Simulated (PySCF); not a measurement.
Correlation energy of K⁻ (potassium, charge -1)

[Ar] 4s2, closed-shell 1S. All numbers are calculated (PySCF 2.14, scalar relativity by spin-free X2C-1e, in aug-cc-pwCVTZ-X2C with one added diffuse shell each of s, p, d, f type (10s9p7d4f, 100 functions)). Frozen: [Ar]; 2 electrons correlated.

With two correlated electrons CCSD is exact within the correlated space (frozen core and kept virtual orbitals).

```csv
level,correlation energy (mhartree)
CCSD,-21.11
```

Diagnostics: T1 = 0.060, D1 = 0.0853, largest double amplitude 0.118.

T1 exceeds 0.03, a sign that the reference determinant is poor.

Cost of the coupled-cluster step: roughly 8 core-seconds, for 2 correlated electrons.
